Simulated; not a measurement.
Li2+, configuration 1s0.5 2s0.5 (fractional occupations, a model configuration).

All-electron calculation, non-relativistic Kohn-Sham, LDA (Slater exchange, Perdew-Wang correlation), spin-polarised, spherical densities, point nucleus; open shells are filled with parallel spins first. Program: a radial shooting solver on a logarithmic mesh with Libxc functionals.

Energy parts (eV):
part                    energy
total                  -76.717
kinetic                 76.313
electron-nucleus      -152.786
Hartree                 11.988
exchange-correlation   -12.233

Orbitals (lengths in bohr, moments of r in powers of bohr; r(max) is where P^2 peaks):
| orbital | occ. | eigenvalue (eV) | r(max) |
|---|---|---|---|
| 1s up | 0.5 | -113.5622 | 0.3276 |
| 2s up | 0.5 | -23.7818 | 1.823 |

The highest occupied level is 2s up at -23.782 eV. The electron density at the nucleus is 4.93 e/bohr^3. Spin moment in Bohr magnetons: 1.

The run behind this needed 0.03 s on one thread (processor not recorded).
